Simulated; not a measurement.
Values are calculated unless marked as measured or tabulated.
Dispersion coefficients C6 (hartree bohr^6) between ground-configuration atoms and ions, from the Casimir-Polder integral (3/pi) of alpha_A(iw) alpha_B(iw). Code: a radial shooting solver on a logarithmic mesh with Libxc functionals. Model: scalar-relativistic Kohn-Sham, LB94 model potential, spin-polarised, spherical densities, finite nucleus; open shells are filled with parallel spins first (spin-orbit coupling, left out, can overturn this in heavy ions); Fermi nuclear charge, rms radius of each element as measured or else 0.836 A^(1/3) + 0.57 fm. Response by self-consistent Sternheimer equations with the Hartree and adiabatic LDA kernel, the relativistic mass of each level held fixed and spin-orbit coupling left out. For heavy and open-shell atoms this level of theory can miss by tens of per cent.

\begin{tabular}{lrrrrrr}
C6 & Hs+ & Sm3+ & Cl+ & Au & W+ & Lu2+ \\ \hline
Hs+ & 267.7 &  &  &  &  &  \\
Sm3+ & 93.29 & 36.09 &  &  &  &  \\
Cl+ & 105.3 & 37.27 & 41.89 &  &  &  \\
Au & 256.3 & 87.47 & 100.2 & 247.2 &  &  \\
W+ & 254.0 & 84.55 & 98.66 & 246.4 & 247.0 &  \\
Lu2+ & 193.2 & 63.95 & 74.50 & 188.3 & 189.4 & 146.0 \\
\end{tabular}

Static polarisabilities (bohr^3): Hs+ ([Rn] 5f14 6d5 7s2) 25.44, Sm3+ ([Xe] 4f5) 6.218, Cl+ ([Ne] 3s2 3p4) 8.818, Au ([Xe] 4f14 5d10 6s1) 27.84, W+ ([Xe] 4f14 5d4 6s1) 30.09, Lu2+ ([Xe] 4f14 6s1) 25.17. The combination rule 2 Ca Cb / ((alpha_b/alpha_a) Ca + (alpha_a/alpha_b) Cb) gives 246.3 for W+-Au, against 246.4 from the integral.

Time and hardware: 6 timed runs behind this took 1 to 4.5 s of wall time each (median 3.2 s), on one thread (processor not recorded).
